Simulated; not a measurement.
The numbers below are computed, except where a source is named.
Exchange energies: the exact (Fock) value of the Kohn-Sham orbitals and density-functional approximations, as 100 (|E| - |E exact|)/|E exact|, negative where the magnitude is too small. Species: Am2+ [Rn] 5f7; B3+ [He]; Tc+ [Kr] 4d5 5s1; Re [Xe] 4f14 5d5 6s2; Mg2+ [Ne]. Level of theory: non-relativistic Kohn-Sham, r2SCAN, spin-polarised, spherical densities, point nucleus; meta-GGA in the generalised Kohn-Sham scheme (a radial shooting solver on a logarithmic mesh with Libxc functionals). Every spin shell is full or empty, so the densities are truly spherical. Functionals are evaluated on that one density, not self-consistently.

functional           Am2+       B3+       Tc+        Re      Mg2+
exact (hartree)  -454.643  -2.89799  -124.257  -310.007  -15.6591
LDA                 -3.53    -14.08     -5.17     -3.83     -8.70
B88                 +0.05     -0.56     +0.03     +0.17     +0.02
revPBE              -0.27     -0.29     -0.27     -0.16     -0.04
RPBE                -0.24     -0.06     -0.21     -0.12     +0.12
PW91                +0.03     -1.45     -0.01     +0.15     -0.18
WC                  -0.59     -3.75     -0.92     -0.54     -1.77
AM05                -3.36    -10.86     -4.79     -3.62     -7.43
EV93                -0.56     +4.13     -0.19     -0.39     +1.72
SCAN                +0.01     +0.17     +0.22     +0.14     +0.36
MS2                 -0.68     +0.23     -0.52     -0.57     +0.25
Tao-Mo              -0.84     +0.23     -0.76     -0.74     +0.06

Cost: 5 timed runs behind this took 0.07 to 0.32 s of wall time each (median 0.21 s), on one thread (processor not recorded).
